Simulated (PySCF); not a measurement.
**[Mn(CN)4]2-: what the settings change**

[Mn(CN)4]2- holds Mn(II), d5, at total charge -2. The structure is a PBE0-D3(BJ)/def2-SVP, IEF-PCM water geometry optimised for multiplicity 6; coordination tetrahedral, point group Td, metal–donor distances 2.15 Å.

```
9

Mn    0.000    0.000    0.000
C     1.239    1.239    1.239
N     1.913    1.913    1.913
C     1.239   -1.239   -1.239
N     1.913   -1.913   -1.913
C    -1.239   -1.239    1.239
N    -1.913   -1.913    1.913
C    -1.239    1.239   -1.239
N    -1.913    1.913   -1.913
```

Method (PySCF 2.14, density fitting): CASSCF(5,5) with orbitals averaged over all microstates of the shell, strongly contracted NEVPT2 on the averaged canonical orbitals; basis x2c-TZVPall on the metal, x2c-SVPall elsewhere; spin-free X2C; IEF-PCM water; spin-orbit coupling by state interaction with the mean-field operator over all roots.

Base run: NEVPT2 ground state 6A1, next 4T1 at 22552, then 4T2 at 25033 cm⁻¹, 10Dq(CASSCF) 4523, B(CASSCF) 986, ζ 294 cm⁻¹, g 2.002 2.002 2.002, μeff(300 K) 5.92 μB.

**Question.** What happens with the basis x2c-TZVPall on all atoms?

**Answer.** NEVPT2 ground state 6A1, next 4T1 at 22425, then 4T2 at 24948 cm⁻¹, 10Dq(CASSCF) 4542, B(CASSCF) 988, ζ 294 cm⁻¹, g 2.002 2.002 2.002, μeff(300 K) 5.92 μB. It took 54 s against 20 s on a shared host of the same kind.

**Question.** What happens with orbitals averaged over the highest spin alone?

**Answer.** NEVPT2 ground state 6A1, next 4T1 at 23325, then 4T2 at 25609 cm⁻¹, 10Dq(CASSCF) 4383, B(CASSCF) 1041, ζ 306 cm⁻¹, g 2.002 2.002 2.002, μeff(300 K) 5.92 μB.

Hardware for the timed runs behind this: one thread of Arm Neoverse V1. The machines were shared with other jobs.
